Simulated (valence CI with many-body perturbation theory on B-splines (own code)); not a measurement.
The numbers below are computed, except where a source is named.
**Hyperfine factors and g values of Fm⁸⁶⁺**

Method: configuration interaction combined with many-body perturbation theory (CI+MBPT): four valence electrons over a frozen Dirac-Fock core [Ne], radial functions for each j: 11 s, 11 p, 9 d, 7 f, 5 g, 2 h, 1 i, with the one-electron correlation potential Σ1 (screened to all orders), the two-electron term Σ2, the three-electron term Σ3, Breit, model QED; selected single and double excitations, second order for the rest (own B-spline code, finite nucleus).

No measured spectrum was set against this ion. As an estimate, large intervals hold to a few tenths of a per cent, small ones and those within an open d or f shell to about a per cent.

A/g_I is the dipole constant over the nuclear g factor μ/I (μ in nuclear magnetons, uniformly magnetised nucleus), B/Q the quadrupole constant per barn. Both hold the static response of the core; the bare values leave it out. Large factors of s and p1/2 electrons are usually good to 5 to 10 %; those of open d and f shells near neutrality can be off by tens of per cent, and small factors of p3/2, d and f electrons come from cancelling terms and can be off by a factor of two or in sign, in half-filled shells by more. B is blank for J = 1/2, where it vanishes, and for nearly pure S terms. Energies count from the lowest level. Levels with J = 0 are left out.

Levels are named by their leading jj configuration (3d3/2^4 stands for four electrons in 3d with j = 3/2), which in mixed levels can hold well under half, so a name can repeat and another be missing. Letters in brackets count levels of one name in rising energy.

| Level | E (× 10³ cm⁻¹) | g | A/g_I (MHz) | A/g_I bare | B/Q (MHz/b) | B/Q bare |
| --- | --- | --- | --- | --- | --- | --- |
| (3s^2 3p1/2 3p3/2) J=1 | 12838 | 1.477 | -2070000 | -2040000 | 691000 | 685000 |
| (3s^2 3p1/2 3p3/2) J=2 | 12937 | 1.140 | 3330000 | 3280000 | 1340000 | 1330000 |
| (3s 3p1/2^2 3p3/2) J=2 | 15124 | 1.468 | 7820000 | 7690000 | 1320000 | 1310000 |
| (3s 3p1/2^2 3p3/2) J=1 | 15381 | 1.026 | -5470000 | -5370000 | 570000 | 565000 |
| (3s^2 3p1/2 3d3/2) J=2 | 15441 | 0.751 | 3220000 | 3190000 | 301000 | 306000 |
| (3s^2 3p1/2 3d3/2) J=1 | 16070 | 0.909 | -3750000 | -3670000 | 303000 | 303000 |
| (3s 3p1/2^2 3d3/2) J=1 | 17787 | 0.460 | -7090000 | -6950000 | 125000 | 128000 |
| (3s 3p1/2^2 3d3/2) J=2 | 17881 | 1.086 | 7740000 | 7620000 | 246000 | 252000 |
| (3s^2 3p1/2 3d5/2) J=2 | 18305 | 1.267 | -1690000 | -1650000 | 207000 | 209000 |
| (3s^2 3p1/2 3d5/2) J=3 | 18336 | 1.086 | 2010000 | 1990000 | 232000 | 235000 |
| (3s 3p1/2^2 3d5/2) J=3 | 20598 | 1.315 | 5110000 | 5040000 | 225000 | 228000 |
| (3s 3p1/2^2 3d5/2) J=2 | 20773 | 1.032 | -4850000 | -4750000 | 185000 | 188000 |
| (3s^2 3p3/2^2) J=2 | 25878 | 1.304 | 641000 | 636000 | 42800 | 42400 |
| (3s 3p1/2 3p3/2^2) J=2 [a] | 27815 | 1.501 | 4250000 | 4180000 | 116000 | 114000 |
| (3s 3p1/2 3p3/2^2) J=3 | 28053 | 1.294 | 7000000 | 6890000 | 68900 | 68400 |
| (3s 3p1/2 3p3/2^2) J=2 [b] | 28285 | 1.101 | 1230000 | 1220000 | -9320 | -8920 |
| (3s 3p1/2 3p3/2^2) J=1 [a] | 28325 | 1.226 | 3750000 | 3690000 | -859000 | -852000 |
| (3s 3p1/2 3p3/2^2) J=1 [b] | 28509 | 1.309 | 6980000 | 6870000 | 802000 | 794000 |
| (3s^2 3p3/2 3d3/2) J=3 | 28737 | 1.057 | 781000 | 780000 | 1560000 | 1550000 |
| (3s^2 3p3/2 3d3/2) J=1 | 28879 | 1.127 | 978000 | 972000 | -720000 | -715000 |
| (3s^2 3p3/2 3d3/2) J=2 | 28903 | 1.043 | -386000 | -366000 | -70300 | -69700 |
| (3s 3p1/2 3p3/2 3d3/2) J=2 [a] | 30290 | 1.080 | 1650000 | 1630000 | -88100 | -87300 |
| (3s 3p1/2 3p3/2 3d3/2) J=1 [a] | 30370 | 1.083 | 2440000 | 2410000 | -623000 | -620000 |
| (3s 3p1/2 3p3/2 3d3/2) J=3 [a] | 30440 | 1.098 | 4450000 | 4390000 | 577000 | 574000 |
| (3s 3p1/2 3p3/2 3d3/2) J=4 | 30649 | 1.118 | 5530000 | 5440000 | 1510000 | 1500000 |
| (3p1/2^2 3p3/2^2) J=2 | 30651 | 1.246 | 3960000 | 3900000 | -66400 | -67700 |
| (3s 3p1/2 3p3/2 3d3/2) J=2 [b] | 30791 | 0.900 | 3780000 | 3730000 | -482000 | -475000 |
| (3s 3p1/2 3p3/2 3d3/2) J=3 [b] | 30913 | 1.129 | 3750000 | 3700000 | 1060000 | 1050000 |
| (3s 3p1/2 3p3/2 3d3/2) J=1 [b] | 30975 | 1.421 | 1.12e+07 | 1.11e+07 | 470000 | 467000 |
| (3s 3p1/2 3p3/2 3d3/2) J=3 [c] | 31002 | 1.023 | 1640000 | 1620000 | 1220000 | 1220000 |
| (3s 3p1/2 3p3/2 3d3/2) J=1 [c] | 31017 | 0.962 | 1.01e+07 | 9930000 | 279000 | 279000 |
| (3s 3p1/2 3p3/2 3d3/2) J=2 [c] | 31065 | 1.246 | 1660000 | 1640000 | 725000 | 717000 |
| (3s^2 3p3/2 3d5/2) J=4 | 31075 | 1.225 | 319000 | 322000 | 1660000 | 1650000 |
| (3s^2 3p3/2 3d5/2) J=2 | 31204 | 1.197 | 188000 | 194000 | -903000 | -893000 |

Timing: the run behind this took 3 min of wall time on one thread of Arm Neoverse V2. The host was shared with other jobs, which can slow a run.
